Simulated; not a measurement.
Compare A (`O/C([SiH3])=C/S`) with its isomer B (`C=C(O)S[SiH3]`).

Calculated with an electronic-structure code (gas phase, PBE0-D4/def2-TZVP geometries, no zero-point term in ΔE). CCSD(T)/CBS adds triple-zeta CCSD(T) − MP2 to the extrapolated MP2 energy (def2 sets, frozen cores). DFT in def2-TZVPP. B3LYP here is the variant with VWN-RPA as its local correlation; programs differ in this. Each species was taken in one conformer, which may not be the lowest.

A:

```xyz
11

O    -1.669    0.870    0.647
C    -0.603    0.197    0.149
Si    0.935    1.267   -0.124
C    -0.628   -1.114   -0.121
S     0.737   -1.870   -0.923
H    -2.414    0.267    0.753
H     2.078    0.728    0.650
H     1.282    1.346   -1.564
H     0.597    2.626    0.372
H    -1.517   -1.717    0.053
H     1.202   -2.600    0.109
```

B:

```xyz
11

C     0.2544    0.9511   -1.5096
C     0.5208   -0.2301   -0.9635
O     0.2493   -1.3893   -1.6049
S     1.2817   -0.4164    0.6390
Si   -0.4792    0.0178    1.7785
H    -0.2122    1.0046   -2.4853
H     0.5098    1.8635   -0.9938
H     0.4600   -2.1210   -1.0167
H    -1.6065   -0.8232    1.3066
H    -0.1405   -0.3090    3.1869
H    -0.8377    1.4519    1.6629
```

**Question.** Which isomer does CCSD(T)/CBS put lower? Give the gap. (Best estimate.)

**Answer.** The program gave: B, by 70.8 kJ/mol.

**Question.** Give E(B) − E(A) in kJ/mol with MP2/def2-TZVPP, r2SCAN-D4, B3LYP-D4, B3LYP, B2PLYP, BLYP-D4, CCSD(T)/def2-SVP. (Best estimate.)

**Answer.** The program gave: MP2/def2-TZVPP -72.2, r2SCAN-D4 -72.7, B3LYP-D4 -68.4, B3LYP -67.9, B2PLYP -68.9, BLYP-D4 -67.4, CCSD(T)/def2-SVP -60.6. None reverses the order clearly.

**Question.** Does the order hold for the free energy at 298.15 K (harmonic terms from PBE0-D4)? (Estimate.)

**Answer.** The calculation gave: Yes: G(B) − G(A) = -67.9 kJ/mol, for one conformer each. Modes under 60 cm⁻¹, often nearly free rotors, make the harmonic entropy too high.

Largest T1 diagnostic: 0.013.

Leaving LDA and LC-ωPBE aside and taking each functional with its dispersion term where it has one, the values, not all of them listed here, spread over 6.6 kJ/mol, from B97M-V to CAM-B3LYP-D4. At CCSD(T), def2-SVP lies +10.1 kJ/mol from the extrapolated value and def2-TZVPP +3.0 kJ/mol.

Wall times of runs on species here (11 atoms): BLYP-D4/def2-TZVPP single point (2 runs), 2 to 2.5 s each; PBE0-D4/def2-TZVPP single point (2 runs), 2.9 to 3.5 s each; CCSD(T)/def2-SVP single point (2 runs), 4.2 to 4.8 s each; B3LYP-D4/def2-TZVPP single point (2 runs), 4.7 to 5.5 s each; PBE0-D4/def2-TZVP relaxation (2 runs), 29 to 46 s each; PBE0-D4/def2-TZVP vibrational analysis (2 runs), 2.4 to 2.8 min each. They ran on 4 threads of Arm Neoverse V1 or Arm Neoverse V2. The hosts were shared with other jobs. The program was a development build.
